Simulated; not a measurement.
Lr22+, 81 electrons, occupied as [Hg] 5f1.

Method: scalar-relativistic Kohn-Sham, LB94 model potential, spin-polarised, spherical densities, finite nucleus; open shells are filled with parallel spins first (spin-orbit coupling, left out, can overturn this in heavy ions); Fermi nuclear charge, rms radius 5.95 fm (estimated from 0.836 A^(1/3) + 0.57 fm); computed with a radial shooting solver on a logarithmic mesh with Libxc functionals.

Energy parts (hartree):
part                   energy
kinetic            46551.9152
electron-nucleus  -95326.7024
Hartree            12007.4189
(The LB94 potential has no energy functional, so no total or exchange-correlation energy is given.)

Orbitals (lengths in bohr, moments of r in powers of bohr; <r^-3> diverges for s and p1/2; r(90%) holds 90 % of the orbital's charge):
orbital  occ.  eigenvalue (hartree)   <1/r>  r(90%)  <r^-3>      <r^2>
1s down     1             -5687.205   153.2  0.0214       -  0.0001863
1s up       1             -5687.205   153.2  0.0214       -  0.0001863
2s down     1             -1130.027   36.19  0.0752       -   0.002739
2s up       1             -1130.027   36.19  0.0752       -   0.002739
2p down     3             -899.3604   28.04  0.0759   78560   0.002632
2p up       3             -899.3600   28.04  0.0759   78560   0.002632
3s up       1             -310.5869   13.15   0.182       -    0.01762
3s down     1             -310.5838   13.15   0.182       -    0.01762
3p up       3             -248.1596   10.91   0.196   19940    0.01991
3p down     3             -248.1553   10.91   0.196   19950    0.01991
3d up       5             -203.2324   9.971   0.185    1966    0.01678
3d down     5             -203.2296   9.971   0.185    1967    0.01678
4s up       1             -98.66857   5.770   0.379       -    0.07941
4s down     1             -98.66067   5.769   0.379       -    0.07942
4p up       3             -78.38344   4.899   0.418    5563    0.09591
4p down     3             -78.37896   4.898   0.419    5561    0.09592
4d up       5             -61.25443   4.422   0.441   513.4     0.1030
4d down     5             -61.25059   4.421   0.441   513.1     0.1031
4f up       7             -44.34663   4.094   0.437   120.5    0.09501
4f down     7             -44.34025   4.094   0.437   120.5    0.09504
5s up       1             -37.68152   2.762   0.735       -     0.3062
5s down     1             -37.67847   2.763   0.735       -     0.3060
5p up       3             -30.78852   2.355   0.829    1607     0.3874
5p down     3             -30.77882   2.357   0.829    1610     0.3870
5d up       5             -24.47452   2.058   0.927   135.8     0.4765
5d down     5             -24.45949   2.060   0.927   136.1     0.4759
6s up       1             -19.05055   1.467    1.31       -      1.001
6s down     1             -19.02515   1.467    1.31       -      1.001
5f up       1             -18.32921   1.760    1.06   26.49     0.6032
5f down     0             -18.31015   1.762    1.06   26.58     0.6023
6p up       0             -16.39915   1.291    1.46   578.4      1.246
6p down     0             -16.37485   1.290    1.46   577.8      1.247
7s up       0             -11.68658  0.9219    2.06       -      2.533
7s down     0             -11.67242  0.9209    2.06       -      2.536

The highest occupied level is 5f up at -498.76 eV. The electron density at the nucleus is 1.787e+07 e/bohr^3 (large components only). The spin density at the nucleus is -17.48 e/bohr^3 (1s 0.01, 2s 0.58, 3s -11.00, 4s 19.38, 5s -27.74, 6s 1.27). Summed over all electrons, <r^2> = 13.74 bohr^2, which gives a Langevin (diamagnetic) susceptibility term of -10.9 x 10^-6 cm^3/mol. The density falls to 0.001 e/bohr^3 at r = 1.84 bohr. For comparison, the ionisation energy in NIST's Atomic Spectra Database is 510 eV (theoretical). In exact Kohn-Sham theory the highest level is minus the ionisation energy, but local and semilocal functionals leave it too shallow, through self-interaction and a potential that decays too fast; potentials with the right tail come closer. Spin moment in Bohr magnetons: 1.

The calculation behind this needed 0.37 s (wall time) on one thread (processor not recorded).
